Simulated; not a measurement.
```yaml
crystal:
  periodic: [false, false, false]
  atoms:
    - {symbol: Li, position_ang: [1.627114, 0.179127, -0.797157]}
    - {symbol: Li, position_ang: [-0.536625, -0.688833, 1.596884]}
    - {symbol: Li, position_ang: [-1.751261, 0.818888, -1.285789]}
    - {symbol: Br, position_ang: [-2.621176, -0.036362, 0.722394]}
    - {symbol: Br, position_ang: [1.369564, -2.013013, 0.508942]}
    - {symbol: Br, position_ang: [1.655573, 0.636176, 1.725604]}
    - {symbol: Br, position_ang: [0.256800, 1.104018, -2.470878]}
basis:
  gaussian: {orbitals: def2-TZVP, initial_orbitals: start.molden}
magnetization: {spin_polarized: true, initial_magnetization: 1}
hamiltonian: {xc: {name: CAM-B3LYP}, dispersion: d4}
scf: {omitted_lower_state_checks: [starts]}
output: {orbitals: {seedname: orbitals}}
```

The file start.molden holds the orbitals of an earlier run on this structure, at another level or in another basis.

```sh
$ dft run in.yaml --threads 4 --pin off --events-out ev --progress --plain --max-ram 4787MiB
```

(1) Does this run fit into the memory that it is given?

Answers

(1) No. It has 234 basis functions, and the program plans for 6 GiB where 5 GiB are given.

Run time: the CAM-B3LYP-D4/def2-TZVP single point behind this (7 atoms in its input) lasted 1.7 s of wall time on 4 threads of Arm Neoverse V1. The host was shared, and the program was a development build.
